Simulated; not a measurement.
Someone meant to run CCSD/STO-3G run with an electronic-structure code on C₃H₉O₃Si, charge +1, singlet, at a GFN2-xTB geometry (a state made from the parent by changing its charge).

The program was given this input:
Input:
```yaml
crystal:
  periodic: [false, false, false]
  atoms:
    - {symbol: C, position_ang: [-0.74134480, 2.70764954, -0.13138883]}
    - {symbol: O, position_ang: [0.08288275, 1.55676876, 0.03888895]}
    - {symbol: Si, position_ang: [-0.00018666, -0.00012972, -0.00036092]}
    - {symbol: O, position_ang: [1.27315413, -0.85519734, 0.28185957]}
    - {symbol: C, position_ang: [2.65468481, -0.70194695, 0.59916505]}
    - {symbol: O, position_ang: [-1.35521901, -0.70150624, -0.32290310]}
    - {symbol: C, position_ang: [-1.91367944, -2.00557167, -0.46569038]}
    - {symbol: H, position_ang: [-1.76008710, 2.43681533, -0.39725625]}
    - {symbol: H, position_ang: [-0.73429349, 3.26119541, 0.80686588]}
    - {symbol: H, position_ang: [-0.29799489, 3.31539997, -0.91936458]}
    - {symbol: H, position_ang: [2.92959563, 0.34476500, 0.70301109]}
    - {symbol: H, position_ang: [2.83785412, -1.23143511, 1.53348060]}
    - {symbol: H, position_ang: [3.23107694, -1.16218244, -0.20258873]}
    - {symbol: H, position_ang: [-2.69702564, -2.11386226, 0.28364450]}
    - {symbol: H, position_ang: [-2.34819599, -2.06926013, -1.46268203]}
    - {symbol: H, position_ang: [-1.16282244, -2.78092662, -0.33533620]}
basis:
  gaussian:
    orbitals: STO-3G
total_charge: 1
magnetization: {spin_polarized: false}
correlation: {method: ccsd, frozen_orbitals: {"C": 0}}
```

What the program printed (banner, timings and long lists left out):

```
Functional definition: HF
Error: "frozen_orbitals" has no count for O
```

**Question.** Why isn't this the intended calculation, and what should change?

**Answer.** frozen_orbitals names only one element. The program stops before any SCF cycle: `Error: "frozen_orbitals" has no count for O`. Mend: name every element, or drop it.
```diff
 magnetization: {spin_polarized: false}
-correlation: {method: ccsd, frozen_orbitals: {"C": 0}}
+correlation: {method: ccsd}
```
The mended run converges to -624.84639 Eh.
